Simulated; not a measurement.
Consider the formal loss of a carbene: `[CH3][AlH][CH]=N` → `[CH2]` (triplet) + `N=[CH][AlH2]`.

Computed with an electronic-structure code on PBE0-D4/def2-TZVP structures; ΔE is electronic, products minus reactants. CBS: MP2 limit from def2 TZ/QZ plus the TZ coupled-cluster correction, frozen cores. This one scheme is used for every species. DFT in def2-TZVPP. HSE06 is defined as in plane-wave codes. Triplets are unrestricted, without spin–orbit coupling. Each species was taken in one conformer, which may not be the lowest.

| level | ΔE (kJ/mol) |
| --- | --- |
| BLYP-D4 | 475.4 |
| BLYP | 464.7 |
| r2SCANh | 461.0 |
| HSE06 | 477.6 |
| LC-ωPBE | 472.8 |
| MP2/def2-SVP | 465.5 |
| CCSD/def2-SVP | 445.9 |
| SCS-MP2/def2-QZVPP | 491.1 |

Problem. What does CCSD(T)/CBS give? (Estimate.)

Solution. The program gave: +483.4 kJ/mol. The listed levels differ from it by -8.0, -18.7, -22.4, -5.8, -10.6, -17.9, -37.5, 7.7 kJ/mol.

Largest T1 diagnostic among the species: 0.012.

In def2-TZVPP, CCSD(T) changes the Hartree–Fock value by +141.8 kJ/mol (the triples alone add +11.7 kJ/mol) and MP2 changes it by +156.5 kJ/mol. From r2SCAN to r2SCAN0 (25 % exact exchange), in def2-TZVPP and without D4, ΔE moves by −5.4 kJ/mol.

CCSD(T)/CBS has its own doubt, a few kJ/mol and more with outer-core shells, so smaller differences from it don't rank the levels.

Wall times of runs on species here (3 to 10 atoms): CCSD(T)/def2-SVP single point (3 runs), 0.46 to 2.5 s each; LC-wPBE/def2-TZVPP single point (3 runs), 0.55 to 2.5 s each; PBE0-D4/def2-TZVP relaxation (3 runs), 2.4 to 63 s each; PBE0-D4/def2-TZVP vibrational analysis (3 runs), 1.9 s to 2 min each. They ran on 2 threads of AMD EPYC 7R13 or Arm Neoverse V2. The hosts were shared, so the times are rough. The program was a development build.
